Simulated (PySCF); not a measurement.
**A computed series MH2**

Computed with PySCF 2.14.0, PBE0, def2-SVP on the ligands, density fitting, scalar-relativistic core potentials, no spin-orbit coupling, vacuum. Each member is relaxed from one template within its symmetry. Distances are means of the shortest metal–ligand contacts, charges and spins Mulliken's; removal energies are rigid, with the ligand's formal charge and no counterpoise, so too large; for an anion taken off a cation in vacuum most of it is the attraction of opposite charges, and multiply charged cations can part far more cheaply with an electron moved from ligand to metal. lcecp potentials hold a fixed number of 4f electrons in the core, out of states, spins and gaps.

| metal | basis on the metal | point group | M–H (Å) | charge on M (e) | dipole (D) | removal of one H (eV) | strongest infrared band, degenerate modes summed (cm⁻¹) | unstable modes (below −25 cm⁻¹) |
| --- | --- | --- | --- | --- | --- | --- | --- | --- |
| Ra | CRENBL with ECP78 | C2v | 2.365 | 0.82 | 7.71 | 7.61 | 1108 | 0 |

Q: Order these by the M–H distance, lowest first.
A. Nd, lcecp-0-SVP with ECP50
B. Dy, lcecp-0-SVP with ECP56
C. Yb, lcecp-0-SVP with ECP60
D. Hg, def2-SVP with ECP60
E. Eu, lcecp-0-SVP with ECP53

A: D (1.656), C (2.122), B (2.148), E (2.171), A (2.201).

Q: What else do they give?

A: 
```tsv
metal	basis on the metal	point group	M–H (Å)	charge on M (e)	dipole (D)	removal of one H (eV)	strongest infrared band, degenerate modes summed (cm⁻¹)	unstable modes (below −25 cm⁻¹)
Nd	lcecp-0-SVP with ECP50	C2v	2.201	0.43	6.77	8.01	1174	0
Eu	lcecp-0-SVP with ECP53	C2v	2.171	0.42	6.63	8.14	1185	0
Dy	lcecp-0-SVP with ECP56	C2v	2.148	0.38	6.32	8.25	1197	0
Yb	lcecp-0-SVP with ECP60	C2v	2.122	0.33	5.74	8.37	1210	0
Hg	def2-SVP with ECP60	D∞h	1.656	0.27	0.00	11.64	1927	0
```

From Nd to Yb the M–H distance shrinks by 0.08 Å, the lanthanide contraction, and the energy to remove one H rises by 0.36 eV.

One start shape was tried for each, so a minimum needn't be the lowest isomer. Oxidation states forced by the potential, rare, strongly oxidising or of another configuration in reality: NdH2, DyH2.

Cost: 24 timed runs behind this (inputs of 3 atoms) took 0.1 to 6.1 s of wall time each (median 2.2 s), on 2 threads of various Arm Neoverse and Intel Xeon processors. The hosts were shared with other jobs, which can slow a run.
